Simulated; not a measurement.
Ra XXXIX, configuration [Kr] 4d10 4f4.

Calculated with a radial shooting solver on a logarithmic mesh with Libxc functionals: scalar-relativistic Kohn-Sham, Wu-Cohen GGA, spin-polarised, spherical densities, finite nucleus; open shells are filled with parallel spins first (spin-orbit coupling, left out, can overturn this in heavy ions); Fermi nuclear charge, rms radius 5.7211 fm.

Energy parts (hartree):
total: -24137.5323
kinetic: 27994.9433
electron-nucleus: -57880.3268
Hartree: 6121.4577
exchange-correlation: -373.6065

Orbitals (lengths in bohr, moments of r in powers of bohr; <r^-3> diverges for s and p1/2):
orbital,occ.,eigenvalue (hartree),<r>,<r^-3>,<1/r>
1s down,1,-3881.311,0.01457,-,113.5
1s up,1,-3881.310,0.01457,-,113.5
2s up,1,-758.4154,0.06121,-,26.72
2s down,1,-758.4060,0.06121,-,26.72
2p up,3,-648.1265,0.05640,39410,22.83
2p down,3,-648.1183,0.05639,39410,22.83
3s up,1,-229.1531,0.1573,-,9.920
3s down,1,-228.9247,0.1572,-,9.928
3p up,3,-198.0775,0.1603,9488,8.817
3p down,3,-197.8406,0.1602,9507,8.825
3d up,5,-169.3778,0.1454,1094,8.216
3d down,5,-169.1947,0.1453,1097,8.223
4s up,1,-92.99952,0.3287,-,4.540
4s down,1,-92.68284,0.3290,-,4.533
4p up,3,-82.15970,0.3464,2803,4.099
4p down,3,-81.86404,0.3468,2791,4.091
4d up,5,-70.99272,0.3499,309.0,3.786
4d down,5,-70.69856,0.3505,307.3,3.777
4f up,4,-59.81111,0.3289,74.11,3.522
4f down,0,-59.46671,0.3297,73.88,3.516
5s up,0,-49.26613,0.5939,-,2.447
5s down,0,-49.12109,0.5951,-,2.441
5p up,0,-44.76665,0.6287,1073,2.252
5p down,0,-44.63704,0.6300,1066,2.246

The highest occupied level is 4f up at -1627.5 eV. Summed over all electrons, <r^2> = 3.470 bohr^2, which gives a Langevin (diamagnetic) susceptibility term of -2.75 x 10^-6 cm^3/mol. The density falls to 0.001 e/bohr^3 at r = 1.02 bohr. The spin density at the nucleus is -56.8 e/bohr^3 (1s 0.1, 2s -14.1, 3s -118.9, 4s 76.1). The electron density at the nucleus is 4.839e+06 e/bohr^3 (large components only).

Timing: the calculation behind this needed 5.4 s of wall time on one thread (processor not recorded).
